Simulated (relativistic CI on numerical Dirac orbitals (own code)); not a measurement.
## Radial parameters of Cn⁶³⁺

Computed by Dirac-Coulomb-Breit CI, KLI orbitals optimised for each configuration, model QED (radiative potential, 1s self-energy scaled to tabulated hydrogen-like ionisation energies up to Z = 110 and extrapolated), unscaled Slater integrals (own radial code, finite nucleus).

Slater integrals F^k, G^k are unscaled and averaged over j, outside the closed core [Ar] 3d10; ζ comes from projecting the Hamiltonian with its Breit term on Σ l·s of the shell.

- 4s²4p⁶4d¹⁰4f³: F^2(4f,4f) = 479080, F^4(4f,4f) = 315260, F^6(4f,4f) = 231560, ζ(4f) = 103770 cm⁻¹; <r>(4f) = 0.2238, <r^2>(4f) = 0.05661 (bohr units).
- 4s²4p⁶4d⁹4f⁴: ζ(4d) = 465280, F^2(4f,4f) = 478500, F^4(4f,4f) = 314860, F^6(4f,4f) = 231260, F^2(4d,4f) = 411930, F^4(4d,4f) = 266550, G^1(4d,4f) = 400160, G^3(4d,4f) = 282070, G^5(4d,4f) = 209110, ζ(4f) = 103230 cm⁻¹; <r>(4d) = 0.2438, <r^2>(4d) = 0.06821, <r>(4f) = 0.224, <r^2>(4f) = 0.05673 (bohr units).
- 4s²4p⁶4d¹⁰4f²5s: F^2(4f,4f) = 481340, F^4(4f,4f) = 316830, F^6(4f,4f) = 232740, ζ(4f) = 104940, G^3(4f,5s) = 65882 cm⁻¹; <r>(4f) = 0.2228, <r^2>(4f) = 0.05614, <r>(5s) = 0.3862, <r^2>(5s) = 0.1671 (bohr units).

Averages of the first 10 configurations, taken without configuration mixing, which lowers the lowest level and can move excited configurations by several eV; other configurations of the list can lie among them:

| Configuration | Parity | States | Average energy above the lowest level (eV) |
| --- | --- | --- | --- |
| 4s²4p⁶4d¹⁰4f³ | odd | 364 | 89.2 |
| 4s²4p⁶4d⁹4f⁴ | even | 10010 | 591.1 |
| 4s²4p⁶4d¹⁰4f²5s | even | 182 | 817.6 |
| 4s²4p⁵4d¹⁰4f⁴ | odd | 6006 | 1327.0 |
| 4s²4p⁶4d¹⁰4f²5p | odd | 546 | 1164.3 |
| 4s²4p⁶4d¹⁰4f5s² | odd | 14 | 1566.2 |
| 4s4p⁶4d¹⁰4f⁴ | even | 2002 | 2133.2 |
| 4s²4p⁶4d⁹4f³5s | odd | 7280 | 1314.0 |
| 4s²4p⁶4d¹⁰4f5s5p | even | 168 | 1907.9 |
| 4s²4p⁶4d¹⁰4f²5d | even | 910 | 1486.3 |

Cost: the calculation behind this took 3.1 s on one thread (processor not recorded).
